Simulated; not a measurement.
The numbers below are computed, except where a source is named.
All-electron atom: No III in [Rn] 5f14. Level of theory: Dirac Kohn-Sham, RPBE, spin-unpolarised, spherical densities, point nucleus (a radial shooting solver on a logarithmic mesh with Libxc functionals).

Spin-orbit splittings of the eigenvalues, e(l+1/2) - e(l-1/2), with zeta = 2 splitting/(2l+1) and mean radii in bohr:

shell  occ.  splitting (eV)  zeta (eV)  <r> j=l-1/2  <r> j=l+1/2
2p        6            6500       4333      0.03802      0.04974
3p        6            1538       1025       0.1168       0.1377
3d       10           289.9      116.0       0.1180       0.1240
4p        6           421.2      280.8       0.2665       0.3060
4d       10           73.68      29.47       0.2991       0.3103
4f       14           20.71      5.916       0.2921       0.2974
5p        6           110.8      73.85       0.5612       0.6440
5d       10           16.20      6.479       0.7010       0.7291
5f       14           2.339     0.6684        1.030        1.072
6p        6           16.64      11.09        1.345        1.633

Run time: the calculation behind this took 0.24 s (wall time) on one thread (processor not recorded).
